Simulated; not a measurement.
Problem. Coulomb parameter of the 6d shell of the seaborgium ion Sg+ in the model configuration [Rn] 5f14 6d2 7s2 7p1, as a second difference U = [E(n + 0.5) + E(n - 0.5) - 2 E(n)] / (0.5)^2 with all orbitals relaxed. "Bare": the charge of the atom changes with n. "Screened": the 7p shell takes up the change at fixed total charge, which measures U(6d,6d) + U(7p,7p) - 2 U(6d,7p). Calculated with a radial shooting solver on a logarithmic mesh with Libxc functionals: Dirac Kohn-Sham, LDA (Slater exchange, Perdew-Wang correlation), spin-unpolarised, spherical densities, point nucleus; open shells are shared between the two j in proportion to 2j + 1. Estimate both.

Solution. U(bare) = 9.136 eV, U(screened by 7p) = 1.383 eV.

Timing: 5 timed runs behind this took 0.31 to 0.33 s of wall time each (median 0.32 s), on one thread (processor not recorded).
